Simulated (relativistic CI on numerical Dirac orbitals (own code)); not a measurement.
# Sensitivity of the levels of Am52+ to α

Computed by Dirac-Coulomb-Breit CI, separate exchange-only KLI orbitals for each configuration, derivatives by finite differences, unscaled Slater integrals, QED left out (own radial code, finite nucleus).

Configurations in the expansion (outside the closed core [Ar] 3d10): 4s²4p⁶4d⁷, 4s²4p⁶4d⁶4f, 4s²4p⁵4d⁸, 4s²4p⁴4d⁹, 4s4p⁶4d⁸, 4p⁶4d⁹, 4s4p⁵4d⁹, 4s²4p⁶4d⁶5s. Levels of other configurations are missing.

With x = (α/α₀)² − 1 an excitation energy changes as ω = ω₀ + qx; K = 2q/ω₀ is the relative enhancement. Terms are leading LS components, so labels can repeat.

Lowest level 4s²4p⁶4d⁷ ⁴F9/2.

```tsv
Level	ω₀ (cm⁻¹)	q (cm⁻¹)	K
4s²4p⁶4d⁷ ²P3/2	53153	3596	0.135
4s²4p⁶4d⁷ ²D5/2	88963	8708	0.196
4s²4p⁶4d⁷ ⁴F7/2	514440	552200	2.15
4s²4p⁶4d⁷ ⁴F9/2	547618	547100	2
4s²4p⁶4d⁷ ⁴P3/2	557087	554200	1.99
4s²4p⁶4d⁷ ⁴P5/2	569109	556900	1.96
4s²4p⁶4d⁷ ²P1/2	572533	553500	1.93
4s²4p⁶4d⁷ ²H11/2	590045	546700	1.85
4s²4p⁶4d⁷ ²F7/2	618824	554300	1.79
4s²4p⁶4d⁷ ²F5/2	632777	548400	1.73
4s²4p⁶4d⁷ ²D3/2	715606	555000	1.55
4s²4p⁶4d⁷ ⁴F5/2	1061573	1.102e+06	2.08
4s²4p⁶4d⁷ ⁴P3/2	1079790	1.105e+06	2.05
4s²4p⁶4d⁷ ⁴P1/2	1106080	1.106e+06	2
4s²4p⁶4d⁷ ²H9/2	1109155	1.099e+06	1.98
4s²4p⁶4d⁷ ²G7/2	1117986	1.097e+06	1.96
4s²4p⁶4d⁷ ²D5/2	1228014	1.104e+06	1.8
4s²4p⁶4d⁷ ²D3/2	1640217	1.656e+06	2.02
4s²4p⁶4d⁶4f ⁴G°9/2	2330667	27540	0.0236
4s²4p⁶4d⁶4f ⁴F°7/2	2358865	45040	0.0382
4s²4p⁶4d⁶4f ⁴H°11/2	2361107	30870	0.0261
4s²4p⁶4d⁶4f ⁴D°5/2	2378814	35140	0.0295
4s²4p⁶4d⁶4f ⁴D°1/2	2385585	35630	0.0299
```

At this charge energies of transitions that change n are usually good to better than 1 %, and those within a shell (Δn = 0) to a few per cent.
